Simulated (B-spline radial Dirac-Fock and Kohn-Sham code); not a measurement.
**X-ray scattering factor of Am**

System: atomic americium in the configuration [Rn] 5f7 7s1 7p1 (an excited configuration).

Method: configuration-average Dirac-Fock orbitals. Computed with a radial B-spline solver. f₀ is the Fourier transform of the spherical electron density, S the Waller-Hartree incoherent function, and s = sin θ/λ.

```csv
s (Å⁻¹),f₀,S
0,95.000,0.000
0.1,89.320,5.831
0.12,87.652,7.220
0.15,85.019,9.263
0.18,82.263,11.210
0.23,77.568,14.210
0.28,73.002,16.998
0.34,67.956,20.178
0.42,62.104,24.073
0.51,56.564,27.960
0.63,50.416,32.628
0.77,44.510,37.567
0.95,38.411,43.192
1.16,32.796,48.730
1.43,27.028,54.197
1.75,21.705,59.179
2.15,17.219,64.410
2.65,14.125,69.958
3.25,11.855,75.108
3.99,9.403,79.437
4.9,6.998,82.977
6.02,5.367,85.977
7.39,4.441,88.448
```

f₀ starts at the number of electrons, 95, and has fallen to half at s ≈ 0.70 Å⁻¹. The sum of ⟨r²⟩ over the electrons is 122.7 bohr². It fixes the forward electron scattering factor, f_e(0) = (a₀/3)Σ⟨r²⟩ = 21.648 Å.
